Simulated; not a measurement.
Db III, 103 electrons, occupied as [Rn] 5f14 6d2 7s1. All-electron calculation, Dirac Kohn-Sham, PBE, spin-unpolarised, spherical densities, point nucleus; open shells fill j = l - 1/2 first. Program: a radial shooting solver on a logarithmic mesh with Libxc functionals.

Normalised radial functions P(r) = r R(r) (large component), r in bohr:

```
   r/bohr * 6s1/2, o 5f5/2, + 5f7/2 (the largest magnitude, 1.16, reaches the edge; | marks zero, & curves that meet)
 0.002648                             &   *
 0.003618                             &   *
 0.004943                             &   *
 0.006753                             &  *
 0.009226                             & *
   0.0126                            *&
  0.01722                          *  &
  0.02352                        *    &
  0.03214                        *    &
   0.0439                           * |&
  0.05998                             | +&
  0.08194                             |    &  *
   0.1119                             |    *   +o
   0.1529                        *    |            +o
   0.2089                   *         |             &
   0.2854                             *      &
   0.3868                      o+     |             *
   0.5285       o+                    |        *
    0.722  &            *             |
   0.9863  *   +o                     |
    1.347        *      &             |
    1.841                    * +o     |
    2.515                           & |
    3.436                            +&
    4.694                             &
    6.412                             &
     8.76                             &
```

6s1/2: eigenvalue -100.70 eV, 5 radial nodes at r = 0.0118, 0.0505, 0.131, 0.285, 0.602 bohr, <r> = 1.11 bohr, 90 % of the charge inside 1.57 bohr. 5f5/2: eigenvalue -41.849 eV, 1 radial node at r = 0.335 bohr, <r> = 0.887 bohr, 90 % of the charge inside 1.38 bohr. 5f7/2: eigenvalue -38.516 eV, 1 radial node at r = 0.341 bohr, <r> = 0.914 bohr, 90 % of the charge inside 1.43 bohr.

Cost: the calculation behind this took 0.22 s of wall time on one thread (processor not recorded).
